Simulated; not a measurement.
The numbers below are computed, except where a source is named.
The berkelium anion Bk- inside a hard spherical wall (all orbitals vanish at R), configuration held at [Rn] 5f10 7s2 and not refilled when levels cross. Code: a radial shooting solver on a logarithmic mesh with Libxc functionals. Model: scalar-relativistic Kohn-Sham, LDA (Slater exchange, VWN5 correlation), spin-unpolarised, spherical densities, point nucleus. Eigenvalues in eV, with the zero of energy where the potential of the charges vanishes at infinity; a dash marks a level that is unbound or too diffuse for the functional's potential to be trusted. A positive occupied level is held by the wall or, in an anion where self-interaction has pushed it up, behind a barrier. The pressure on the wall is -dE/dV.

[
 {"R (bohr)": "12", "E (hartree)": "-32061.8208", "kinetic (hartree)": "38714.287", "e(6s)": "-46.670", "e(6p)": "-16.390", "e(7s)": "0.859", "e(7p, empty)": "2.895", "e(6d, empty)": "3.780", "e(5f)": "4.345", "pressure (GPa)": "0.0635"},
 {"R (bohr)": "10", "E (hartree)": "-32061.8081", "kinetic (hartree)": "38714.325", "e(6s)": "-45.907", "e(6p)": "-15.658", "e(7s)": "1.363", "e(7p, empty)": "3.779", "e(6d, empty)": "4.609", "e(5f)": "5.098", "pressure (GPa)": "0.236"},
 {"R (bohr)": "5", "E (hartree)": "-32061.3610", "kinetic (hartree)": "38715.953", "e(6s)": "-39.202", "e(6p)": "-9.418", "e(7s)": "9.622", "e(7p, empty)": "17.537", "e(6d, empty)": "12.550", "e(5f)": "11.827", "pressure (GPa)": "38.0"},
 {"R (bohr)": "4", "E (hartree)": "-32060.5732", "kinetic (hartree)": "38719.047", "e(6s)": "-33.933", "e(6p)": "-4.614", "e(7s)": "19.931", "e(7p, empty)": "33.289", "e(6d, empty)": "19.593", "e(5f)": "17.425", "pressure (GPa)": "208"},
 {"R (bohr)": "3.5", "E (hartree)": "-32059.5136", "kinetic (hartree)": "38723.312", "e(6s)": "-28.906", "e(6p)": "0.244", "e(7s)": "31.671", "e(7p, empty)": "49.955", "e(6d, empty)": "26.770", "e(5f)": "23.007", "pressure (GPa)": "585"},
 {"R (bohr)": "3", "E (hartree)": "-32057.0824", "kinetic (hartree)": "38732.885", "e(6s)": "-20.280", "e(6p)": "9.349", "e(7s)": "54.874", "e(7p, empty)": "80.754", "e(6d, empty)": "40.065", "e(5f)": "32.895", "pressure (GPa)": "1920"},
 {"R (bohr)": "2.5", "E (hartree)": "-32050.7869", "kinetic (hartree)": "38756.289", "e(6s)": "-3.771", "e(6p)": "28.724", "e(7s)": "105.08", "e(7p, empty)": "143.14", "e(6d, empty)": "67.813", "e(5f)": "51.648", "pressure (GPa)": "7570"},
 {"R (bohr)": "1.5", "E (hartree)": "-31957.6520", "kinetic (hartree)": "39066.690", "e(6s)": "166.48", "e(6p)": "244.27", "e(7s)": "581.46", "e(7p, empty)": "684.28", "e(6d, empty)": "342.45", "e(5f)": "192.90", "pressure (GPa)": "305000"}
]

Run times: 8 timed runs behind this took 0.16 to 0.27 s of wall time each (median 0.17 s), on one thread (processor not recorded).
